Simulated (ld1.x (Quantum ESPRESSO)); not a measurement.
# Pseudopotential generation for lawrencium (Lr): TM, PBE, scalar-relativistic.

```
Element                 : lawrencium
Generator               : ld1.x (Quantum ESPRESSO) 7.5
Type                    : norm-conserving Troullier–Martins (Kleinman–Bylander form)
Functional              : PBE
Relativity              : scalar-relativistic
Frozen core             : [Xe] 4f14 5d10
Valence charge          : 25
Reference configuration : 5f14 6s2 6p6 6d0 7s2 7p1
Partial waves           : 6p (bound): rc 2.05 bohr; 6d (bound, empty): rc 2.65 bohr; 5f (bound): rc 1.05 bohr; 6s (bound): rc 1.45 bohr
Local potential         : the s channel
Core correction         : Bessel-smoothed model core, default radius (core density twice the valence density)
```

Occupied shells without a wave of their own: 7p, 7s. They enter only through the test configuration that unscreens the potential, and ld1.x also counts them in the model core charge.

All-electron outer shells of the reference configuration (PBE, scalar-relativistic, ld1.x):

```csv
shell,level (eV),outermost node (bohr),outermost maximum (bohr)
5p,-321.88,0.34,0.58
5d,-160.60,0.36,0.64
6s,-73.69,0.62,1.07
6p,-32.35,0.72,1.32
5f,-14.33,0.35,0.76
7s,-6.57,1.40,2.83
6d,-2.95,0.86,2.02
7p,-1.90,1.84,4.27
```

Q: Does the generator finish with these settings?

A: Yes, a potential is produced.

Q: Estimate the cutoffs (Ry, on a coarse ladder) from which the occupation-weighted sum of valence levels, in a spherical-Bessel basis at the reference potential, stays within 10 and 1 mRy of its value at 400 Ry.

A: 230 Ry and over 300 Ry.

Q: Does the potential have ghost states?

A: No extra level below or beside the all-electron valence levels (p, d, f, s tested).

Q: Which valence shell sets the plane-wave cutoff?

A: 5f: its level needs 230 Ry to come within 1 mRy, against 120 Ry for 6s.

Q: Tests: 5f14 6s2 6p6 6d0 7s2 7p0; 5f14 6s2 6p6 6d0 7s1 7p0; 5f14 6s2 6p6 6d0 7s0 7p0; 5f13 6s2 6p6 6d0 7s2 7p1; 5f14 6s2 6p6 6d0 7s2 7p0.5; 5f14 6s2 6p6 6d0 7s0 7p3; 5f14 6s2 6p5 6d0 7s2 7p1. Which has the largest error in its energy relative to the reference configuration, and how large is it?

A: 5f14 6s2 6p6 6d0 7s0 7p0, with -2030 meV (all-electron minus pseudo) on +40.58 eV.

ld1.x takes every shell without a wave as core, so the model core holds the 7p, 7s electrons as well and exchange and correlation see them twice. This cancels in the reference configuration, but the file is broken for other ones, and its errors say nothing about a proper core correction.

Time and hardware: the run behind this took 2.5 s of wall time on one thread (processor not recorded).
